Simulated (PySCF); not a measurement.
# Solvent effects on NMR parameters

Molfile (atoms numbered from 1):
```
C7H9PS
     RDKit          3D

 18 18  0  0  0  0  0  0  0  0999 V2000
    2.5304    2.5381   -0.7713 C   0  0  0  0  0  0  0  0  0  0  0  0
    2.4624    1.3434   -0.5808 C   0  0  0  0  0  0  0  0  0  0  0  0
    2.3038   -0.0784   -0.3634 C   0  0  0  0  0  0  0  0  0  0  0  0
    0.5354   -0.6312   -0.4065 P   0  0  0  0  0  5  0  0  0  0  0  0
    0.3423   -2.5429   -0.1161 S   0  0  0  0  0  0  0  0  0  0  0  0
   -0.3622    0.5200    0.7304 C   0  0  0  0  0  0  0  0  0  0  0  0
   -1.2610    1.3093   -0.1726 C   0  0  0  0  0  0  0  0  0  0  0  0
   -1.1628    1.0983   -1.4907 C   0  0  0  0  0  0  0  0  0  0  0  0
   -0.1627    0.0867   -1.9623 C   0  0  0  0  0  0  0  0  0  0  0  0
    2.6034    3.5969   -0.9384 H   0  0  0  0  0  0  0  0  0  0  0  0
    2.6964   -0.3977    0.6160 H   0  0  0  0  0  0  0  0  0  0  0  0
    2.8260   -0.6777   -1.1273 H   0  0  0  0  0  0  0  0  0  0  0  0
    0.3517    1.1611    1.2755 H   0  0  0  0  0  0  0  0  0  0  0  0
   -0.9105   -0.0834    1.4712 H   0  0  0  0  0  0  0  0  0  0  0  0
   -1.9726    2.0239    0.2516 H   0  0  0  0  0  0  0  0  0  0  0  0
   -1.7886    1.6290   -2.2143 H   0  0  0  0  0  0  0  0  0  0  0  0
    0.6361    0.5390   -2.5746 H   0  0  0  0  0  0  0  0  0  0  0  0
   -0.6148   -0.7314   -2.5453 H   0  0  0  0  0  0  0  0  0  0  0  0
  1  2  3  0
  2  3  1  0
  3  4  1  0
  4  5  2  0
  4  6  1  0
  6  7  1  0
  7  8  2  0
  8  9  1  0
  9  4  1  0
  1 10  1  0
  3 11  1  0
  3 12  1  0
  6 13  1  0
  6 14  1  0
  7 15  1  0
  8 16  1  0
  9 17  1  0
  9 18  1  0
M  END
```

GIAO PBE0/pcSseg-1 in PySCF on one PBE0-D3(BJ)/def2-SVP conformer, non-relativistic, equivalent nuclei averaged. Solvents enter as an IEF-PCM continuum (chloroform with ε = 4.7, methanol with ε = 32.6) around the gas-phase geometry. Shifts are referred to TMS, CS2 computed in the same medium.

Gas phase, δ in ppm: C7/C8 137.4, C2 79.5, C1 78.5, C6/C9 42.9, C3 31.4, S5 -191.9, H15/H16 5.95, H13/H17 2.99, H11/H12 2.66, H14/H18 2.38, H10 1.94. Dipole moment 4.35 D.

Q: How does each δ change in the continuum?

A: 
```
  atoms                                    environment  Δδ, chloroform  Δδ, methanol
  C7/C8                                      alkene CH            +1.2          +1.7
     C2                                  alkyne carbon            +1.3          +1.9
     C1                         terminal alkyne carbon            +1.4          +1.9
  C6/C9                    allylic sp3 CH2 bonded to P            +0.8          +1.2
     C3                propargylic sp3 CH2 bonded to P            -0.6          -0.7
     S5                             sulfur bonded to P           -31.9         -42.4
H15/H16                       hydrogen on an alkene CH           +0.15         +0.21
H13/H17     hydrogen on an allylic sp3 CH2 bonded to P           +0.18         +0.26
H11/H12  hydrogen on a propargylic sp3 CH2 bonded to P           +0.17         +0.23
H14/H18     hydrogen on an allylic sp3 CH2 bonded to P           +0.13         +0.16
    H10           hydrogen on a terminal alkyne carbon           +0.30         +0.41
```

Changes are relative to the gas phase. The dipole moment becomes 5.52 D in chloroform, 5.95 D in methanol.

Q: Which nuclei move most (in ppm), and what does the model miss?

A: S5 (sulfur bonded to P, -42.4 ppm) in methanol. A continuum only polarises the solute; specific hydrogen bonds, the anisotropy of aromatic solvents and changes of geometry or conformer are outside it.

Timing: 3 timed runs behind this (PBE0/pcSseg-1 NMR shielding; inputs of 18 atoms) took 38 to 49 s of wall time each, on one thread of Arm Neoverse V1. The hosts were shared with other jobs.
